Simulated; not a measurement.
C2H6AlF⁻, that is AlMe2F with one electron more. Total charge -1; doublet. Geometry PBE-D4/def2-SVP, that of the neutral singlet; atoms count from 1.

```xyz
10

Al   -0.276    0.607    0.056
C     1.615    0.435    0.528
H     2.216    0.130   -0.356
H     1.766   -0.355    1.295
H     2.045    1.378    0.920
C    -1.426   -0.848   -0.569
H    -1.569   -1.605    0.233
H    -0.967   -1.385   -1.426
H    -2.429   -0.496   -0.881
F    -0.975    2.138    0.200
```

The highest occupied level of the charge -1 doublet lies above zero (up to 1.48 eV). By energy differences it is unbound by 0.43 eV (vertical, against the charge 0 singlet, at PBE0-D4/def2-TZVPD) and held by the finite basis.

Problem. Estimate the Mulliken populations from the PBE0/def2-TZVPD orbitals of the program.

Solution. 
```json
{"atom": "Al1", "charge (e)": "-0.47", "spin (α − β)": "0.90"}
{"atom": "C2", "charge (e)": "-0.43", "spin (α − β)": "-0.23"}
{"atom": "H3", "charge (e)": "0.16", "spin (α − β)": "0.05"}
{"atom": "H4", "charge (e)": "0.17", "spin (α − β)": "0.05"}
{"atom": "H5", "charge (e)": "0.17", "spin (α − β)": "0.04"}
{"atom": "C6", "charge (e)": "-0.43", "spin (α − β)": "-0.23"}
{"atom": "H7", "charge (e)": "0.16", "spin (α − β)": "0.05"}
{"atom": "H8", "charge (e)": "0.17", "spin (α − β)": "0.05"}
{"atom": "H9", "charge (e)": "0.17", "spin (α − β)": "0.04"}
{"atom": "F10", "charge (e)": "-0.66", "spin (α − β)": "0.29"}
```
Mulliken values depend strongly on the basis. With diffuse functions, as here, like atoms can get unlike values, and bond orders can come out too low or too high.

Problem. Where does the spin sit?

Solution. Summed by element: Al 0.90, C -0.46, H 0.27, F 0.29, of 1 unpaired in all. Largest on single atoms: Al1 0.90, F10 0.29, C6 -0.23.

Problem. And the Mayer bond orders between heavy atoms (over 0.3)?

Solution. Al1–C2 0.70 (1.96 Å); Al1–C6 0.70 (1.96 Å); Al1–F10 1.65 (1.69 Å).
